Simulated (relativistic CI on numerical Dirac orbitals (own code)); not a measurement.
**Electric-dipole lines of Ts CIX**

Calculated at this level of theory: Dirac-Coulomb-Breit CI, orbitals from a KLI potential per configuration, a model potential for QED, unscaled Slater integrals (own radial code, finite nucleus).

CI space (outside the closed core 1s2): 2s2 2p5, 2s 2p6, 2s2 2p4 3s, 2s2 2p4 3p, 2s2 2p4 3d, 2p6 3s, 2s 2p5 3s, 2s2 2p4 4s, 2p6 3p, 2s2 2p3 3s2, 2s2 2p4 4p, 2p6 3d, 2s2 2p4 4d, 2s 2p5 3p, 2s2 2p4 4f, 2s2 2p3 3s 3p, 2s 2p5 3d, 2s2 2p4 5s, 2s2 2p3 3s 3d, 2s2 2p4 5p, 2s2 2p3 3p2, 2s2 2p4 5d, 2s2 2p4 5f, 2s2 2p4 5g, 2s2 2p3 3p 3d, 2s2 2p3 3d2, 2s 2p4 3s2, 2s 2p5 4s, 2s 2p4 3s 3p, 2s 2p5 4p, 2s 2p5 4d, 2s 2p5 4f, 2s 2p4 3s 3d, 2s 2p4 3p2, 2s 2p4 3p 3d, 2s 2p5 5s. Levels of other configurations are missing.

| λ vac (nm) | Lower | Upper | A (s⁻¹) | gf | Branching (%) |
| --- | --- | --- | --- | --- | --- |
| 0.04906 | 2s2 2p4 3s 2P_3/2 [5] | 2s2 2p3 3s 3d 2D°_5/2 [205] | 1.43e+16 | 3.10e+00 | n/a |
| 0.04908 | 2s2 2p4 3s 4P_5/2 [4] | 2s2 2p3 3s 3d 4D°_7/2 [203] | 1.34e+16 | 3.88e+00 | n/a |
| 0.04910 | 2s2 2p4 3p 2D°_5/2 [7] | 2s2 2p3 3p 3d 2F_7/2 [214] | 1.53e+16 | 4.44e+00 | n/a |
| 0.04911 | 2s2 2p4 3p 4P°_3/2 [8] | 2s2 2p3 3p 3d 4P_5/2 [213] | 1.48e+16 | 3.21e+00 | n/a |
| 0.04928 | 2s2 2p5 2P°_1/2 [2] | 2s2 2p4 3d 2P_1/2 [154] | 1.90e+16 | 1.38e+00 | 99.5 |
| 0.04929 | 2s2 2p5 2P°_1/2 [2] | 2s2 2p4 3d 2D_3/2 [153] | 1.91e+16 | 2.78e+00 | 99.8 |
| 0.04930 | 2s 2p6 2S_1/2 [3] | 2s 2p5 3d 2P°_3/2 [171] | 1.32e+16 | 1.93e+00 | 76.8 |
| 0.04931 | 2s2 2p5 2P°_3/2 [1] | 2s2 2p4 3d 2D_5/2 [25] | 5.69e+15 | 1.24e+00 | 99.9 |
| 0.04948 | 2s2 2p5 2P°_3/2 [1] | 2s2 2p4 3d 2P_3/2 [24] | 1.33e+16 | 1.95e+00 | 99.9 |
| 0.04948 | 2s2 2p5 2P°_3/2 [1] | 2s2 2p4 3d 2D_5/2 [23] | 1.24e+16 | 2.73e+00 | 100.0 |
| 0.13801 | 2s2 2p4 3p 4D°_7/2 [10] | 2s2 2p4 4d 4F_9/2 [42] | 9.61e+14 | 2.74e+00 | 98.4 |
| 0.14130 | 2s2 2p4 3d 2F_7/2 [15] | 2s2 2p4 4f 2G°_9/2 [47] | 1.98e+15 | 5.93e+00 | 92.5 |
| 0.14138 | 2s2 2p4 3d 2F_5/2 [16] | 2s2 2p4 4f 2G°_7/2 [48] | 1.52e+15 | 3.63e+00 | 70.2 |
| 0.15129 | 2s2 2p4 3d 4F_9/2 [20] | 2s2 2p4 4f 4G°_11/2 [54] | 1.96e+15 | 8.06e+00 | 99.2 |
| 0.15131 | 2s2 2p4 3d 2F_7/2 [21] | 2s2 2p4 4f 2G°_9/2 [55] | 1.71e+15 | 5.86e+00 | 86.7 |
| 0.15168 | 2s2 2p4 3d 2D_5/2 [25] | 2s2 2p4 4f 2F°_7/2 [59] | 1.94e+15 | 5.34e+00 | 96.5 |
| 0.28582 | 2s2 2p4 3s 4P_5/2 [4] | 2s2 2p4 3p 4D°_7/2 [10] | 2.57e+14 | 2.52e+00 | 96.7 |
| 0.32618 | 2s2 2p4 4f 2G°_9/2 [47] | 2s2 2p4 5g 2H_11/2 [105] | 6.00e+14 | 1.15e+01 | 93.4 |
| 0.33482 | 2s2 2p4 4f 4G°_11/2 [54] | 2s2 2p4 5g 4H_13/2 [113] | 6.00e+14 | 1.41e+01 | 96.7 |
| 0.33489 | 2s2 2p4 4f 2G°_9/2 [55] | 2s2 2p4 5g 2H_11/2 [114] | 5.51e+14 | 1.11e+01 | 88.9 |

Terms are leading LS components. Brackets give the number of a level in order of energy, since labels repeat. The list gives strong lines, with weight on those to low levels, without lines whose two gauges differ by over a factor of 2.5, among the lowest 311 of 1520 levels, so that lines to higher ones, which can be the strongest, are missing. Levels whose partners in the same complex of configurations lie outside the list can be far off, and so can their lines. Rates are taken at the computed energies, electric ones in the length gauge.

At this charge energies of transitions that change n are usually good to better than 1 %, and those within a shell (Δn = 0) to a few per cent.

LS names give the leading component of a level, which can be under half, so a name can repeat, a term be missing and a line seem to break the LS rules.

The run behind this took 2.8 s (wall time) on one thread (processor not recorded).
